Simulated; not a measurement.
Atom: neodymium atom, Nd (charge 0, quintet).

Property: ionisation energy (to the sextet state of charge +1; each state is the SCF solution reached for its spin), in eV. Cores are frozen in MP2, double hybrids, RPA and coupled cluster. Open shells: UHF or UKS. Spin-orbit coupling is left out. Frozen are the shells of the preceding noble gas and the d and f shells that filled before the atom's block. Elements after Kr use the def2 effective core potentials (scalar-relativistic). 

```csv
level,program,ionisation energy (eV)
SVWN5/def2-TZVP,unnamed code,[?]
PBE/def2-TZVP,unnamed code,[?]
r2SCAN/def2-TZVP,unnamed code,5.18
B3LYP/def2-TZVP,unnamed code,5.59
PBE0/def2-TZVP,unnamed code,5.41
BHLYP/def2-TZVP,unnamed code,5.38
CAM-B3LYP/def2-TZVP,unnamed code,[?]
wB97M-V/def2-TZVP,unnamed code,5.58
wB97X-V/def2-TZVP,unnamed code,5.37
B2PLYP/def2-TZVP,unnamed code,5.38
```

### Question
What belongs in the gaps?

### Answer

- SVWN5/def2-TZVP, ionisation energy (eV): 5.72
- PBE/def2-TZVP, ionisation energy (eV): 5.51
- CAM-B3LYP/def2-TZVP, ionisation energy (eV): 5.52

The program is a first-principles code.
